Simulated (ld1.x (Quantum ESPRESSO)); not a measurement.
## Logarithmic derivatives: Ga (Z = 31), ultrasoft

- Element: gallium
- Generator: ld1.x (Quantum ESPRESSO) 7.5
- Type: ultrasoft
- Functional: BLYP
- Relativity: non-relativistic
- Frozen core: [Ar]
- Valence charge: 13
- Reference configuration: 3d10 4s1.5 4p1.5
- Partial waves: 4s (bound): rcut 1.45, rcutus 1.75 bohr; 4s channel at -0.35 Ry: rcut 1.45, rcutus 1.75 bohr; 4p (bound): rcut 2.10, rcutus 2.85 bohr; 4p channel at 2.65 Ry: rcut 2.10, rcutus 2.85 bohr; 3d (bound): rcut 1.20, rcutus 1.30 bohr; 3d channel at 0.25 Ry: rcut 1.20, rcutus 1.30 bohr
- Local potential: all-electron potential smoothed inside 1.75 bohr (lloc = -2)
- Core correction: a·sin(br)/r model core inside 0.60 bohr
- Augmentation charge: PSQ, radius 0.95 bohr

The phase is arctan(r·u′/u) with u = r·R(r), unwrapped; energies in Ry, scanned from -4 to 5 Ry. A pole is an energy at which the radial function vanishes at the test radius. The pseudo phase is shifted by a multiple of π to meet the all-electron one at the reference energy, and phase errors are pseudo minus all-electron; the curves can meet again beyond the range given. Levels narrower than the energy grid can be missing from the lists of poles.

**Question.** For each channel, where are the poles, and over which energies does the pseudopotential scatter like the atom?

**Answer.**

```tsv
channel	radius (bohr)	reference energy (Ry)	poles, all-electron	poles, pseudo	unbroken range about the reference energy with phases within 0.05 rad	phase error 1 Ry above the reference energy (rad)
s	3.11	-0.68	-0.17, 4.73	-0.17, 4.61	the whole range	-0.000
p	3.11	-0.21	0.67	0.66	the whole range	-0.003
d	3.11	-1.51	-1.50, 2.22	-1.50, 2.22	below 4.3	+0.000
```

Phases in the d channel:

```csv
E (Ry),all-electron,pseudo
-4.00,1.412,1.412
-3.76,1.407,1.407
-3.52,1.402,1.402
-3.28,1.396,1.396
-3.04,1.389,1.389
-2.80,1.382,1.382
-2.56,1.373,1.373
-2.32,1.363,1.363
-2.08,1.351,1.351
-1.84,1.333,1.333
-1.60,1.279,1.279
-1.36,-1.800,-1.800
-1.12,-1.837,-1.837
-0.88,-1.867,-1.867
-0.64,-1.903,-1.903
-0.40,-1.952,-1.952
-0.16,-2.023,-2.023
0.08,-2.138,-2.138
0.32,-2.352,-2.352
0.56,-2.809,-2.809
0.80,-3.580,-3.580
1.04,-4.132,-4.132
1.28,-4.391,-4.391
1.52,-4.527,-4.527
1.76,-4.611,-4.611
2.00,-4.670,-4.670
2.24,-4.717,-4.716
2.48,-4.757,-4.756
2.72,-4.795,-4.794
2.96,-4.834,-4.833
3.20,-4.880,-4.878
3.44,-4.937,-4.934
3.68,-5.019,-5.014
3.92,-5.156,-5.146
4.16,-5.441,-5.413
4.40,-6.124,-6.051
4.64,-6.972,-6.915
4.88,-7.364,-7.337
```

The run behind this took 1.8 s of wall time on one thread (processor not recorded).
